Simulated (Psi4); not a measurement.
BeF$_{2}$ (SMILES [F][Be][F]), singlet, geometry from GFN2-xTB (such geometries of metal compounds can be far from the true shape).

Here is a job for Psi4.
```
memory 2 GB

molecule {
0 1
  Be    0.00000000    0.00000000    0.00000000
  F    -0.00000000   -0.00000000   -1.36953917
  F     0.00000000    0.00000000    1.36953917
}

set basis def2-svpd

energy('wb97x')
print_variables()
```

**Question.** What does this run give for the number of basis functions, total energy?

**Answer.** 
```yaml
number_of_basis_functions: 58
total_energy: -214.38931 hartree
```
